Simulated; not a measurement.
Geometry (Å), basis def2-TZVP:
```xyz
2

Sr     0.00000     0.00000    -0.80323
Cl     0.00000     0.00000     1.79545
```

Output of a run of the program:

```
WARN dft: RAYON_NUM_THREADS=1 ignored (pool sized by the plan → 1); use --threads N
Functional definition: PBE
integrals: 0.02 GiB planned
569 factors; their error is unknown
mean field: 0.18 GiB planned
mean field evaluation 1: about -13353.6955 eV, gradient 1.6e1 eV
mean field evaluation 2: about -13343.4922 eV, gradient 4.5e1 eV
mean field evaluation 4: about -13355.3482 eV, gradient 2.5e0 eV
mean field evaluation 8: about -13355.3843 eV, gradient 3.5e-2 eV
mean field evaluation 16: about -13353.7975 eV, gradient 1.1e0 eV
mean field -13355.38433157 eV, -490.8013215804 hartree, gradient 2.6e-5 eV, S^2 0.750238; 1 other end points of the search recorded, 0 dependent functions left out
the calculation of the forces begins
reference -13355.38437375 eV, -490.8013231308 hartree; 14, 13 occupied and 56, 57 virtual orbitals, 569 factors
relax step   1: F+E_penalty+E_count = -13355.38433157 eV  Δ(F+E_penalty+E_count) = +0.000e0 eV  max|allowed force component| = 1.658e-1 eV/Å  Δτ_max = 0.0000 Å  (36 SCF iters, accepted)
these checks for a lower state are left out or cut short: starts, cluster_reference, orbital_swaps, neighbouring_geometries, increment
integrals: 0.02 GiB planned
569 factors; their error is unknown
mean field: 0.18 GiB planned
mean field -13355.38609826 eV, -490.8013865053 hartree, gradient 2.9e-5 eV, S^2 0.750239; 0 other end points of the search recorded, 0 dependent functions left out
the calculation of the forces begins
reference -13355.38614043 eV, -490.8013880548 hartree; 14, 13 occupied and 56, 57 virtual orbitals, 569 factors
relax step   2: F+E_penalty+E_count = -13355.38609826 eV  Δ(F+E_penalty+E_count) = -1.767e-3 eV  max|allowed force component| = 2.308e-2 eV/Å  Δτ_max = 0.0121 Å  (26 SCF iters, accepted)
these checks for a lower state are left out or cut short: starts, cluster_reference, orbital_swaps, neighbouring_geometries, increment
integrals: 0.02 GiB planned
569 factors; their error is unknown
mean field: 0.18 GiB planned
mean field evaluation 32: about -13355.3861 eV, gradient 5.5e-5 eV
mean field -13355.38613100 eV, -490.8013877085 hartree, gradient 5.5e-5 eV, S^2 0.750239; 0 other end points of the search recorded, 0 dependent functions left out
the calculation of the forces begins
reference -13355.38617317 eV, -490.8013892580 hartree; 14, 13 occupied and 56, 57 virtual orbitals, 569 factors
relax step   3: F+E_penalty+E_count = -13355.38613100 eV  Δ(F+E_penalty+E_count) = -3.274e-5 eV  max|allowed force component| = 9.667e-4 eV/Å  Δτ_max = 0.0015 Å  (21 SCF iters, accepted)
integrals: 0.02 GiB planned
569 factors; their error is unknown
mean field: 0.18 GiB planned
mean field -13355.38613100 eV, -490.8013877085 hartree, gradient 5.5e-5 eV, S^2 0.750239; 2 other end points of the search recorded, 0 dependent functions left out
the calculation of the forces begins
reference -13355.38617317 eV, -490.8013892580 hartree; 14, 13 occupied and 56, 57 virtual orbitals, 569 factors
Total energy: -13355.38617317 eV, -490.8013892580 hartree
Atom 0 at    -0.000000    -0.000000    -0.792581 Å, force     0.000000    -0.000000     0.000967 eV/Å
Atom 1 at     0.000000     0.000000     1.784804 Å, force    -0.000000     0.000000    -0.000967 eV/Å
Dipole moment:    -0.000000    -0.000000    -0.957438 e Å
```

Task: Write an input that produces this run.

Result: One answer among several that fit: 
Input:
```yaml
crystal:
  periodic: [false, false, false]
  atoms:
    - {symbol: Sr, position_ang: [-0.00000000, -0.00000000, -0.80322820]}
    - {symbol: Cl, position_ang: [0.00000000, 0.00000000, 1.79545126]}
basis:
  gaussian:
    orbitals: def2-TZVP
hamiltonian:
  xc: {name: PBE}
magnetization: {spin_polarized: true, initial_magnetization: 1}
relax: {f_tol: 0.003, max_steps: 100}
```
